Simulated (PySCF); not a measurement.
PySCF input (TPSSh/def2-TZVPD):

```python
from pyscf import gto, scf, dft

mol = gto.M(
    atom='''
    C    -1.67323436   -0.00554951   -0.04317373
    I     0.27297455    0.00090536    0.00704344
    H    -2.21653840    0.93356701   -0.08444468
    H    -2.21170666   -0.94825390   -0.02981539
    ''',
    basis='def2-tzvpd',
    ecp='def2-tzvp',
    charge=1,
    spin=0,
    verbose=4,
)

mf = dft.RKS(mol, xc='tpssh').density_fit(auxbasis='def2-universal-jkfit')
mf.grids.level = 3
mf.conv_tol = 1e-9
mf.max_cycle = 100
mf.max_memory = 1500
mf.kernel()
if not mf.converged:
    mf = mf.newton()
    mf.kernel(mf.make_rdm1())
mf.analyze()
```

Output:

```
ECP def2-tzvp not found for  C
ECP def2-tzvp not found for  H
PySCF version 2.14.0

[INPUT] verbose = 4
[INPUT] num. atoms = 4
[INPUT] num. electrons = 32
[INPUT] charge = 1
[INPUT] spin (= nelec alpha-beta = 2S) = 0
[INPUT] symmetry False subgroup None
[INPUT] Mole.unit = angstrom
[INPUT] Symbol           X                Y                Z      unit          X                Y                Z       unit  Magmom
[INPUT]  1 C     -1.673234360000  -0.005549510000  -0.043173730000 AA   -3.161954682612  -0.010487054026  -0.081586525476 Bohr   0.0
[INPUT]  2 I      0.272974550000   0.000905360000   0.007043440000 AA    0.515847138476   0.001710882444   0.013310172575 Bohr   0.0
[INPUT]  3 H     -2.216538400000   0.933567010000  -0.084444680000 AA   -4.188650520582   1.764185967829  -0.159577317877 Bohr   0.0
[INPUT]  4 H     -2.211706660000  -0.948253900000  -0.029815390000 AA   -4.179519855277  -1.791940167551  -0.056342921397 Bohr   0.0

nuclear repulsion = 56.8479349962457
number of shells = 42
number of NR pGTOs = 178
number of NR cGTOs = 114
basis = def2-tzvpd
ecp = def2-tzvp

******** <class 'pyscf.df.df_jk.DFRKS'> ********
method = DFRKS
initial guess = minao
damping factor = 0
level_shift factor = 0
DIIS = <class 'pyscf.scf.diis.CDIIS'>
diis_start_cycle = 1
diis_space = 8
diis_damp = 0
SCF conv_tol = 1e-09
SCF conv_tol_grad = None
SCF max_cycles = 100
direct_scf = False
XC library pyscf.dft.libxc version 7.1.2
    S. Lehtola, C. Steigemann, M. J. T. Oliveira, and M. A. L. Marques,  SoftwareX 7, 1–5 (2018)
XC functionals = tpssh
    V. N. Staroverov, G. E. Scuseria, J. Tao, and J. P. Perdew,  J. Chem. Phys. 119, 12129 (2003)
radial grids:
    Treutler-Ahlrichs [JCP 102, 346 (1995); DOI:10.1063/1.469408] (M4) radial grids

becke partition: Becke, JCP 88, 2547 (1988); DOI:10.1063/1.454033
pruning grids: <function nwchem_prune>
grids dens level: 3
symmetrized grids: False
atomic radii adjust function: <function treutler_atomic_radii_adjust>
small_rho_cutoff = 0
Set gradient conv threshold to 3.16228e-05
Initial guess from minao.
tot grids = 55696
******** <class 'pyscf.df.df.DF'> ********
auxbasis = def2-universal-jkfit
init E= -294.747749055706
  HOMO = -0.798541328951908  LUMO = -0.632525502647256  gap/eV = 4.51752
cycle= 1 E= -334.390329720325  delta_E= -39.6  |g|= 3.68  |ddm|= 20.4
  HOMO = -0.314408055651798  LUMO = -0.284242333958456  gap/eV = 0.82085
cycle= 2 E= -330.242796355628  delta_E= 4.15  |g|= 4.98  |ddm|= 9.83
  HOMO = -0.453963404882037  LUMO = -0.245982808780926  gap/eV = 5.65944
cycle= 3 E= -335.925480932903  delta_E= -5.68  |g|= 1.35  |ddm|= 5.97
  HOMO = -0.489040270438474  LUMO = -0.455362278196349  gap/eV = 0.91642
cycle= 4 E= -335.890442198221  delta_E= 0.035  |g|= 1.57  |ddm|= 2.43
  HOMO = -0.484747953203211  LUMO = -0.411205270140764  gap/eV = 2.00120
cycle= 5 E= -336.539858771015  delta_E= -0.649  |g|= 0.313  |ddm|= 1.05
  HOMO = -0.516674700398514  LUMO = -0.40737925555468  gap/eV = 2.97408
cycle= 6 E= -336.57229444165  delta_E= -0.0324  |g|= 0.0741  |ddm|= 0.456
  HOMO = -0.504693693235089  LUMO = -0.403440025218703  gap/eV = 2.75525
cycle= 7 E= -336.574251965443  delta_E= -0.00196  |g|= 0.0227  |ddm|= 0.13
  HOMO = -0.505419658748162  LUMO = -0.402351841534685  gap/eV = 2.80462
cycle= 8 E= -336.57439494282  delta_E= -0.000143  |g|= 0.00389  |ddm|= 0.0223
  HOMO = -0.506033335211626  LUMO = -0.402956650447608  gap/eV = 2.80486
cycle= 9 E= -336.574397887937  delta_E= -2.95e-06  |g|= 0.00101  |ddm|= 0.00481
  HOMO = -0.505963305678423  LUMO = -0.402923722580239  gap/eV = 2.80385
cycle= 10 E= -336.574398127421  delta_E= -2.39e-07  |g|= 0.000434  |ddm|= 0.000709
  HOMO = -0.505944689383021  LUMO = -0.402937371923409  gap/eV = 2.80297
cycle= 11 E= -336.574398188954  delta_E= -6.15e-08  |g|= 5.9e-05  |ddm|= 0.000386
  HOMO = -0.505942301618868  LUMO = -0.402940239395873  gap/eV = 2.80283
cycle= 12 E= -336.57439819004  delta_E= -1.09e-09  |g|= 5.07e-06  |ddm|= 6.43e-05
  HOMO = -0.505942182126748  LUMO = -0.402939752226208  gap/eV = 2.80284
cycle= 13 E= -336.574398190047  delta_E= -6.2e-12  |g|= 4.54e-07  |ddm|= 4.8e-06
  HOMO = -0.50594218659489  LUMO = -0.402939747041234  gap/eV = 2.80284
Extra cycle  E= -336.574398190046  delta_E= 7.96e-13  |g|= 6.22e-07  |ddm|= 7.98e-07
converged SCF energy = -336.574398190046
**** SCF Summaries ****
Total Energy =                        -336.574398190045883
Nuclear Repulsion Energy =              56.847934996245733
One-electron Energy =                 -673.916786285697526
Two-electron Energy =                  280.494453099405916
Two-electron Coulomb Energy =          308.467624816328282
DFT Exchange-Correlation Energy =      -27.973171716922366
HOMO-LUMO gap [eV] =                     2.802839143696243
**** MO energy ****
MO #1   energy= -10.4754218017061  occ= 2
MO #2   energy= -7.05029508533909  occ= 2
MO #3   energy= -5.08544275490808  occ= 2
MO #4   energy= -5.08314967340611  occ= 2
MO #5   energy= -5.07128062253858  occ= 2
MO #6   energy= -2.16234208915694  occ= 2
MO #7   energy= -2.16083647737466  occ= 2
MO #8   energy= -2.15137645135625  occ= 2
MO #9   energy= -2.14897952864859  occ= 2
MO #10  energy= -2.14654563533324  occ= 2
MO #11  energy= -1.02006109448795  occ= 2
MO #12  energy= -0.872527364956479 occ= 2
MO #13  energy= -0.706057742644317 occ= 2
MO #14  energy= -0.645676559225436 occ= 2
MO #15  energy= -0.560564742608987 occ= 2
MO #16  energy= -0.50594218659489  occ= 2
MO #17  energy= -0.402939747041234 occ= 0
MO #18  energy= -0.263644590254311 occ= 0
MO #19  energy= -0.160015016600877 occ= 0
MO #20  energy= -0.124164765806288 occ= 0
MO #21  energy= -0.123188580488436 occ= 0
MO #22  energy= -0.107505069171448 occ= 0
MO #23  energy= -0.107398404066607 occ= 0
MO #24  energy= -0.1052815913631   occ= 0
MO #25  energy= -0.085796156858768 occ= 0
MO #26  energy= -0.0745409145000594 occ= 0
MO #27  energy= -0.0657094327510669 occ= 0
MO #28  energy= -0.0623864693495436 occ= 0
MO #29  energy= -0.0348054786957945 occ= 0
MO #30  energy= -0.00489276863168442 occ= 0
MO #31  energy= 0.00828787697338917 occ= 0
MO #32  energy= 0.0207784665346424 occ= 0
MO #33  energy= 0.0232155326129984 occ= 0
MO #34  energy= 0.0506171216989078 occ= 0
MO #35  energy= 0.0690164999937917 occ= 0
MO #36  energy= 0.0872641823249482 occ= 0
MO #37  energy= 0.0935775214586546 occ= 0
MO #38  energy= 0.100690132342405  occ= 0
MO #39  energy= 0.108037571907487  occ= 0
MO #40  energy= 0.13151042030913   occ= 0
MO #41  energy= 0.133574907355548  occ= 0
MO #42  energy= 0.144496374729257  occ= 0
MO #43  energy= 0.152638326223188  occ= 0
MO #44  energy= 0.176725658300864  occ= 0
MO #45  energy= 0.190854561328347  occ= 0
MO #46  energy= 0.205501788683415  occ= 0
MO #47  energy= 0.213653102332437  occ= 0
MO #48  energy= 0.235021067322474  occ= 0
MO #49  energy= 0.250039022003194  occ= 0
MO #50  energy= 0.252010164800315  occ= 0
MO #51  energy= 0.27760038628246   occ= 0
MO #52  energy= 0.33732380694196   occ= 0
MO #53  energy= 0.358971648511465  occ= 0
MO #54  energy= 0.457759538734712  occ= 0
MO #55  energy= 0.46677197332682   occ= 0
MO #56  energy= 0.491412499575169  occ= 0
MO #57  energy= 0.551306462317615  occ= 0
MO #58  energy= 0.552979030438551  occ= 0
MO #59  energy= 0.584040379420162  occ= 0
MO #60  energy= 0.590755107753184  occ= 0
MO #61  energy= 0.601270225677161  occ= 0
MO #62  energy= 0.621856586677435  occ= 0
MO #63  energy= 0.640531501761945  occ= 0
MO #64  energy= 0.700091938592827  occ= 0
MO #65  energy= 0.826762499889663  occ= 0
MO #66  energy= 0.84012686497841   occ= 0
MO #67  energy= 0.891906403449061  occ= 0
MO #68  energy= 0.913394192467292  occ= 0
MO #69  energy= 0.963111482893957  occ= 0
MO #70  energy= 1.02629603996231   occ= 0
MO #71  energy= 1.16424496997423   occ= 0
MO #72  energy= 1.22624219603785   occ= 0
MO #73  energy= 1.23339976393774   occ= 0
MO #74  energy= 1.24012310121394   occ= 0
MO #75  energy= 1.25643179900747   occ= 0
MO #76  energy= 1.34138366803619   occ= 0
MO #77  energy= 1.3485483716135    occ= 0
MO #78  energy= 1.47037756089006   occ= 0
MO #79  energy= 1.51836270443301   occ= 0
MO #80  energy= 1.63170458187285   occ= 0
MO #81  energy= 1.67933378066191   occ= 0
MO #82  energy= 1.68798495402438   occ= 0
MO #83  energy= 1.84182206701973   occ= 0
MO #84  energy= 2.00526594635101   occ= 0
MO #85  energy= 2.18774097561812   occ= 0
MO #86  energy= 2.1917100303854    occ= 0
MO #87  energy= 2.43498596690477   occ= 0
MO #88  energy= 2.44314046031953   occ= 0
MO #89  energy= 2.48718612678213   occ= 0
MO #90  energy= 2.70458836182956   occ= 0
MO #91  energy= 2.73324350811881   occ= 0
MO #92  energy= 2.73466436431052   occ= 0
MO #93  energy= 2.74321337973123   occ= 0
MO #94  energy= 2.80361879918819   occ= 0
MO #95  energy= 2.83445626353785   occ= 0
MO #96  energy= 2.84545855932657   occ= 0
MO #97  energy= 2.89129105910701   occ= 0
MO #98  energy= 2.946867606725     occ= 0
MO #99  energy= 2.95018752442564   occ= 0
MO #100 energy= 3.08727483076227   occ= 0
MO #101 energy= 3.13064116974985   occ= 0
MO #102 energy= 3.19795144341022   occ= 0
MO #103 energy= 3.21677378623282   occ= 0
MO #104 energy= 3.28001118071096   occ= 0
MO #105 energy= 3.34159567151638   occ= 0
MO #106 energy= 3.99460523095109   occ= 0
MO #107 energy= 4.27211364254203   occ= 0
MO #108 energy= 4.38739570532563   occ= 0
MO #109 energy= 21.820868575265    occ= 0
MO #110 energy= 34.1826227277      occ= 0
MO #111 energy= 34.2331183331544   occ= 0
MO #112 energy= 34.4933936540095   occ= 0
MO #113 energy= 42.6334404212863   occ= 0
MO #114 energy= 117.897805635256   occ= 0

WARN: Weak orthogonality for localized orbitals 5.058729760210416e-08

 ** Mulliken pop on meta-lowdin orthogonal AOs  **
 ** Mulliken pop  **
pop of  0 C 1s            1.99988
pop of  0 C 2s            1.36247
pop of  0 C 3s            0.03081
pop of  0 C 4s            0.01209
pop of  0 C 5s            0.00624
pop of  0 C 6s            0.00334
pop of  0 C 2px           1.37569
pop of  0 C 2py           1.26770
pop of  0 C 2pz           0.78732
pop of  0 C 3px           0.06081
pop of  0 C 3py           0.08604
pop of  0 C 3pz           0.04297
pop of  0 C 4px           0.02912
pop of  0 C 4py           0.01402
pop of  0 C 4pz           0.00729
pop of  0 C 3dxy          0.05919
pop of  0 C 3dyz          0.00016
pop of  0 C 3dz^2         0.01002
pop of  0 C 3dxz          0.05513
pop of  0 C 3dx2-y2       0.04768
pop of  0 C 4dxy          0.08896
pop of  0 C 4dyz          0.00066
pop of  0 C 4dz^2         0.00230
pop of  0 C 4dxz          0.06268
pop of  0 C 4dx2-y2       0.02311
pop of  0 C 5dxy          0.08920
pop of  0 C 5dyz          0.00118
pop of  0 C 5dz^2         0.00620
pop of  0 C 5dxz          0.04651
pop of  0 C 5dx2-y2       0.03050
pop of  0 C 4f-3          0.00308
pop of  0 C 4f-2          0.00004
pop of  0 C 4f-1          0.00139
pop of  0 C 4f+0          0.00359
pop of  0 C 4f+1          0.00490
pop of  0 C 4f+2          0.00429
pop of  0 C 4f+3          0.00697
pop of  1 I 4s            1.77149
pop of  1 I 5s            1.91433
pop of  1 I 6s            0.04133
pop of  1 I 7s            0.01301
pop of  1 I 8s            0.00427
pop of  1 I 9s            0.00188
pop of  1 I 10s           0.06404
pop of  1 I 4px           0.02086
pop of  1 I 4py           0.32759
pop of  1 I 4pz           0.33864
pop of  1 I 5px           1.63370
pop of  1 I 5py           1.68564
pop of  1 I 5pz           1.69040
pop of  1 I 6px           0.19525
pop of  1 I 6py           0.31177
pop of  1 I 6pz           1.46503
pop of  1 I 7px           0.90563
pop of  1 I 7py           0.04248
pop of  1 I 7pz           0.04096
pop of  1 I 8px           0.12039
pop of  1 I 8py           0.00367
pop of  1 I 8pz           0.00441
pop of  1 I 9px           0.11498
pop of  1 I 9py           0.00687
pop of  1 I 9pz           0.00498
pop of  1 I 4dxy          1.40572
pop of  1 I 4dyz          1.40586
pop of  1 I 4dz^2         1.40424
pop of  1 I 4dxz          1.40853
pop of  1 I 4dx2-y2       1.99492
pop of  1 I 5dxy          0.24594
pop of  1 I 5dyz          0.23792
pop of  1 I 5dz^2         0.23210
pop of  1 I 5dxz          0.22133
pop of  1 I 5dx2-y2       0.01248
pop of  1 I 6dxy          0.17899
pop of  1 I 6dyz          0.17642
pop of  1 I 6dz^2         0.17076
pop of  1 I 6dxz          0.17041
pop of  1 I 6dx2-y2       0.00778
pop of  1 I 7dxy          0.16753
pop of  1 I 7dyz          0.17182
pop of  1 I 7dz^2         0.18310
pop of  1 I 7dxz          0.18028
pop of  1 I 7dx2-y2       0.00992
pop of  1 I 4f-3          0.00020
pop of  1 I 4f-2          0.00000
pop of  1 I 4f-1          0.00005
pop of  1 I 4f+0          0.00003
pop of  1 I 4f+1          0.00007
pop of  1 I 4f+2          0.00020
pop of  1 I 4f+3          0.00012
pop of  1 I 5f-3          0.00041
pop of  1 I 5f-2          0.00000
pop of  1 I 5f-1          0.00017
pop of  1 I 5f+0          0.00007
pop of  1 I 5f+1          0.00155
pop of  1 I 5f+2          0.00010
pop of  1 I 5f+3          0.00170
pop of  2 H 1s            0.76377
pop of  2 H 2s            0.02682
pop of  2 H 3s            0.00490
pop of  2 H 2px           0.00426
pop of  2 H 2py           0.00500
pop of  2 H 2pz           0.00056
pop of  2 H 3px           0.01398
pop of  2 H 3py           0.00259
pop of  2 H 3pz           0.00420
pop of  3 H 1s            0.76377
pop of  3 H 2s            0.02683
pop of  3 H 3s            0.00490
pop of  3 H 2px           0.00426
pop of  3 H 2py           0.00499
pop of  3 H 2pz           0.00056
pop of  3 H 3px           0.01402
pop of  3 H 3py           0.00255
pop of  3 H 3pz           0.00421
 ** Mulliken atomic charges  **
charge of    0C =     -1.63352
charge of    1I =      2.28566
charge of    2H =      0.17393
charge of    3H =      0.17392

WARN: System has nonzero charge 1; the dipole moment is origin-dependent.
Location of origin: [0. 0. 0.]

Dipole moment(X, Y, Z, Debye): -3.19965, -0.01061, -0.08256
```

The meta-Löwdin populations and charges printed by `analyze()` (I +2.29, C −1.63) are an artefact of the orbital projection for iodine with its ECP, and do not describe the charge distribution of CH2I+: iodine's filled 4p and 4d shells come out partly empty. Ordinary Mulliken charges from the same run are C −0.26, I +0.61 and +0.33 on each H.
